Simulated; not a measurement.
Reaction (substitution at a C–C bond): `CCC1CCCCC1` + `[NH2][GeH3]` → `CC[NH][GeH3]` + `C1CCCCC1`

Isolated molecules relaxed with PBE0-D4/def2-TZVP; ΔE leaves out vibrations. CBS: MP2 limit from def2 TZ/QZ plus the TZ coupled-cluster correction, frozen cores. DFT in def2-TZVPP. B3LYP here is the variant with VWN-RPA as its local correlation; programs differ in this. For Ge outer-core shells are correlated without core-valence functions, which leaves a few kJ/mol of doubt a bond. Scalar relativity is left out up to krypton. One conformer a species, not always the lowest.

(1) Is it downhill or uphill in electronic energy at CCSD(T)/CBS, and by how much? (Best estimate.)

(2) What do these levels give: r2SCAN-D4, PBE0-D4, B3LYP-D4, ωB97M-V, PBE, r2SCAN, PBE0, CCSD/def2-TZVPP, CCSD(T)/def2-TZVPP, HF/def2-QZVPP, MP2/def2-QZVPP, CCSD/CBS(def2)? (Best estimate.)

Largest T1 diagnostic among the species: 0.011.

Answers

(1) The calculation gave: Uphill: ΔE = +0.66 eV.

(2) The program gave: r2SCAN-D4 0.65, PBE0-D4 0.63, B3LYP-D4 0.60, ωB97M-V 0.65, PBE 0.57, r2SCAN 0.63, PBE0 0.60, CCSD/def2-TZVPP 0.64, CCSD(T)/def2-TZVPP 0.65, HF/def2-QZVPP 0.56, MP2/def2-QZVPP 0.70, CCSD/CBS(def2) 0.65 eV.

In def2-TZVPP, CCSD(T) changes the Hartree–Fock value by +0.09 eV (the triples alone add +0.01 eV) and MP2 changes it by +0.13 eV. The D4 term adds +0.05 eV with B3LYP and +0.04 eV with PBE0; it sums over pairs of atoms, weighted by their polarisabilities, and B3LYP, whose exchange is more repulsive, gets the larger term.

Wall times of runs on species here (7 to 13 atoms): B97M-V/def2-TZVPP single point (2 runs), 4.7 to 13 s each on 2 threads; PBE0-D4/def2-TZVP vibrational analysis (2 runs), 38 to 75 s each on 2 threads, plus one NVIDIA H100 GPU for one of the runs. The processor was AMD EPYC 7R13 (where recorded). Some hosts and some GPUs were shared, so the times are rough. The program was a development build.
